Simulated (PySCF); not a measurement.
Computed vibrations of Nd(CN)3

Nd(CN)3 (singlet in the valence; each metal's 4f electrons, 3 of them, lie in its core potential, out of spins and levels). PySCF 2.14.0, RKS PBE0, Nd lcecp-1-SVP with ECP49, C def2-SVP, N def2-SVP; non-relativistic Hamiltonian with scalar-relativistic core potentials where named; density fitting; no spin-orbit coupling. Central differences of gradients.

```xyz
7

Nd    0.0000    0.0000    0.0000
C     2.4092    0.0000    0.0000
N     3.5761    0.0001    0.0000
C    -1.2046    2.0864    0.0000
N    -1.7881    3.0970    0.0000
C    -1.2046   -2.0864    0.0000
N    -1.7880   -3.0970    0.0000
```

Run from Python with OMP_NUM_THREADS=2. Where DIIS fails, smearing, a level shift and second-order steps follow.
It took 41 s on 2 threads of Arm Neoverse V2, on a shared host.

Problem. What are the harmonic wavenumbers and infrared intensities?

Solution. Modes are labelled in D3h; negative numbers are unstable modes, those under 60 cm⁻¹ near the noise; a finer grid moves soft modes by up to 10 cm⁻¹.
```
cm⁻¹  km/mol  symmetry
 -34       –      a2''
  48     9.2        e'
  48     9.2        e'
 101     4.5      a2''
 123     0.0       e''
 123     0.0       e''
 140     0.0       a2'
 224     0.0        e'
 224     0.0        e'
 336     0.0       a1'
 364   153.0        e'
 364   153.0        e'
2278   133.8        e'
2278   133.8        e'
2281     0.0       a1'
```

Problem. Is this a minimum?

Solution. Probably not: 1 unstable, though so soft as to be near the noise; the lowest moves the atoms so:
```
Nd   0.00  0.00  0.22
C    0.00  0.00 -0.39
N    0.00  0.00 -0.41
C    0.00  0.00 -0.39
N    0.00  0.00 -0.41
C    0.00  0.00 -0.39
N    0.00  0.00 -0.41
```

An lcecp potential fixes the number of 4f electrons, so in runs with it no electron can move into or out of that shell.
